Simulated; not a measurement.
All-electron atom: Ds in [Rn] 5f14 6d9 7s1 (a chosen configuration; the ground configuration is not known).

Calculated with a radial shooting solver on a logarithmic mesh with Libxc functionals: scalar-relativistic Kohn-Sham, r2SCAN, spin-polarised, spherical densities, finite nucleus; open shells are filled with parallel spins first (spin-orbit coupling, left out, can overturn this in heavy ions); meta-GGA in the generalised Kohn-Sham scheme; Fermi nuclear charge, rms radius 6.05 fm (estimated from 0.836 A^(1/3) + 0.57 fm).

Energy parts (hartree):
total: -44680.0488
kinetic: 58219.6597
electron-nucleus: -118267.2515
Hartree: 16026.3871
exchange-correlation: -658.8441

Orbitals (lengths in bohr, moments of r in powers of bohr; <r^-3> diverges for s and p1/2):
| orbital | occ. | eigenvalue (hartree) | <r> | <r^4> | <r^-3> | <r^2> |
|---|---|---|---|---|---|---|
| 1s up | 1 | -6728.859 | 0.01016 | 6.992e-08 | - | 0.0001500 |
| 1s down | 1 | -6728.859 | 0.01016 | 6.992e-08 | - | 0.0001500 |
| 2s up | 1 | -1358.983 | 0.04261 | 8.616e-06 | - | 0.002184 |
| 2s down | 1 | -1358.981 | 0.04261 | 8.616e-06 | - | 0.002184 |
| 2p up | 3 | -1034.296 | 0.04255 | 0.00001010 | 106500 | 0.002233 |
| 2p down | 3 | -1034.295 | 0.04255 | 0.00001010 | 106500 | 0.002233 |
| 3s up | 1 | -362.8504 | 0.1110 | 0.0003056 | - | 0.01417 |
| 3s down | 1 | -362.8499 | 0.1110 | 0.0003056 | - | 0.01417 |
| 3p up | 3 | -275.7938 | 0.1201 | 0.0004421 | 27840 | 0.01679 |
| 3p down | 3 | -275.7931 | 0.1201 | 0.0004421 | 27840 | 0.01679 |
| 3d up | 5 | -220.6863 | 0.1108 | 0.0003559 | 2503 | 0.01432 |
| 3d down | 5 | -220.6851 | 0.1108 | 0.0003559 | 2503 | 0.01432 |
| 4s up | 1 | -102.6745 | 0.2370 | 0.005723 | - | 0.06340 |
| 4s down | 1 | -102.6728 | 0.2370 | 0.005723 | - | 0.06340 |
| 4p up | 3 | -74.43122 | 0.2644 | 0.009099 | 8027 | 0.07935 |
| 4p down | 3 | -74.42982 | 0.2644 | 0.009099 | 8027 | 0.07935 |
| 4d up | 5 | -53.35853 | 0.2731 | 0.01111 | 679.6 | 0.08570 |
| 4d down | 5 | -53.35678 | 0.2731 | 0.01111 | 679.6 | 0.08570 |
| 4f up | 7 | -33.52139 | 0.2601 | 0.01029 | 158.8 | 0.07806 |
| 4f down | 7 | -33.51966 | 0.2601 | 0.01029 | 158.8 | 0.07806 |
| 5s up | 1 | -25.95768 | 0.4715 | 0.08552 | - | 0.2484 |
| 5s down | 1 | -25.95379 | 0.4715 | 0.08553 | - | 0.2484 |
| 5p up | 3 | -16.68904 | 0.5426 | 0.1533 | 2224 | 0.3301 |
| 5p down | 3 | -16.68562 | 0.5426 | 0.1533 | 2224 | 0.3301 |
| 5d up | 5 | -9.07937 | 0.6138 | 0.2677 | 165.9 | 0.4267 |
| 5d down | 5 | -9.07581 | 0.6138 | 0.2676 | 165.9 | 0.4267 |
| 6s up | 1 | -4.40142 | 0.9794 | 1.624 | - | 1.070 |
| 6s down | 1 | -4.39226 | 0.9781 | 1.609 | - | 1.067 |
| 5f up | 7 | -2.07749 | 0.7521 | 0.7590 | 27.25 | 0.6617 |
| 5f down | 7 | -2.07183 | 0.7512 | 0.7510 | 27.29 | 0.6597 |
| 6p up | 3 | -1.99036 | 1.237 | 4.384 | 412.5 | 1.719 |
| 6p down | 3 | -1.96932 | 1.230 | 4.239 | 417.6 | 1.697 |
| 7s up | 1 | -0.32656 | 2.604 | 92.89 | - | 7.690 |
| 7s down | 0 | -0.26157 | 2.678 | 110.0 | - | 8.203 |
| 6d up | 5 | -0.23412 | 1.932 | 37.36 | 14.92 | 4.420 |
| 6d down | 4 | -0.18910 | 1.927 | 39.34 | 15.38 | 4.435 |

The highest occupied level is 6d down at -5.146 eV. The configuration is held as typed, so some empty levels lie below it. The spin density at the nucleus is 1305 e/bohr^3 (1s 6, 2s -2, 3s 3, 4s 4, 5s 2, 6s -34, 7s 1325). Spin moment in Bohr magnetons: 2.

Timing: the run behind this took 0.34 s of wall time on one thread (processor not recorded).
